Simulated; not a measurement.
Results of a calculation; reference values are marked as such.
O I, 8 electrons, occupied as [He] 2s2 2p4 (the NIST ground configuration). Level of theory: scalar-relativistic Kohn-Sham, exchange-only PBE, spin-unpolarised, spherical densities, finite nucleus; Fermi nuclear charge, rms radius 2.6991 fm (a radial shooting solver on a logarithmic mesh with Libxc functionals).

Radial electron density D(r) = 4 pi r^2 rho(r):

r (bohr)  D(r) (e/bohr)
0.01822          0.9837
0.02022           1.173
0.02244           1.393
0.0249            1.648
0.02785           1.966
0.0309            2.305
0.03429           2.687
0.03805           3.115
0.04255           3.625
0.04722           4.142
0.05239           4.696
0.05814           5.276
0.06503           5.916
0.07215           6.506
0.08006           7.068
0.08884           7.579
0.09936           8.037
0.1103            8.346
0.1223            8.515
0.1357            8.520
0.1518            8.329
0.1685            7.966
0.1869            7.439
0.2074            6.781
0.232             5.979
0.2574            5.213
0.2857            4.495
0.317             3.888
0.3545            3.418
0.3934            3.188
0.4365            3.160
0.4843            3.313
0.5417            3.625
0.6011            3.979
0.667             4.318
0.7401            4.572
0.8278            4.689
0.9185            4.622
1.019             4.382
1.131             3.994
1.265             3.454
1.404             2.895
1.557             2.330
1.728             1.801
1.933             1.305
2.145            0.9282
2.38             0.6344
2.641            0.4164
2.954            0.2524
3.277            0.1513
3.637           0.08617
4.035           0.04633
4.513           0.02204
5.008           0.01022

D(r) has 2 maxima, at r = 0.129, 0.841 bohr, and minima at 0.419 bohr, inside which lie 2.19 electrons.

Timing: the run behind this needed 0.04 s (wall time) on one thread of Arm Neoverse V2. The host was shared with other jobs, which can slow a run.
